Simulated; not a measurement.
Values are calculated unless marked as measured or tabulated.
Species: Cf33+. Configuration: [Kr] 4d10 4f14 5s2 5p3 (the NIST ground configuration).

Level of theory: scalar-relativistic Kohn-Sham, SCAN, spin-polarised, spherical densities, finite nucleus; open shells are filled with parallel spins first (spin-orbit coupling, left out, can overturn this in heavy ions); meta-GGA in the generalised Kohn-Sham scheme; Fermi nuclear charge, rms radius 5.84 fm (estimated from 0.836 A^(1/3) + 0.57 fm) (a radial shooting solver on a logarithmic mesh with Libxc functionals).

Energy parts (hartree):
total: -32421.5117
kinetic: 39292.0323
electron-nucleus: -80616.1891
Hartree: 9393.2650
exchange-correlation: -490.6199

Orbitals (lengths in bohr, moments of r in powers of bohr):
orbital  occ.  eigenvalue (hartree)      <r^2>
1s up       1             -5022.054  0.0002179
1s down     1             -5022.009  0.0002179
2s up       1             -994.2576   0.003223
2s down     1             -994.2271   0.003223
2p up       3             -813.5111   0.002989
2p down     3             -813.4671   0.002989
3s up       1             -283.7521    0.02061
3s down     1             -283.7141    0.02061
3p up       3             -234.0869    0.02268
3p down     3             -234.0459    0.02268
3d up       5             -195.1070    0.01900
3d down     5             -195.0621    0.01900
4s up       1             -101.0370    0.09259
4s down     1             -100.9914    0.09268
4p up       3             -84.62898     0.1090
4p down     3             -84.59570     0.1089
4d up       5             -69.58679     0.1165
4d down     5             -69.53368     0.1163
4f up       7             -54.38022     0.1078
4f down     7             -54.30667     0.1073
5s up       1             -47.64467     0.3378
5s down     1             -47.21568     0.3353
5p up       3             -41.66132     0.3995

The highest occupied level is 5p up at -1133.7 eV. For comparison, the ionisation energy in NIST's Atomic Spectra Database is 1120 eV (theoretical). In exact Kohn-Sham theory the highest level is minus the ionisation energy, but local and semilocal functionals leave it too shallow, through self-interaction and a potential that decays too fast; potentials with the right tail come closer. The density falls to 0.001 e/bohr^3 at r = 1.32 bohr. The spin density at the nucleus is -100.0 e/bohr^3 (1s -36.7, 2s 18.7, 3s 68.9, 4s 138.6, 5s -289.5).

Empty levels of this run are not shown, since the potential may be unsettled where no density lies.

Time and hardware: the run behind this took 0.27 s of wall time on one thread (processor not recorded).
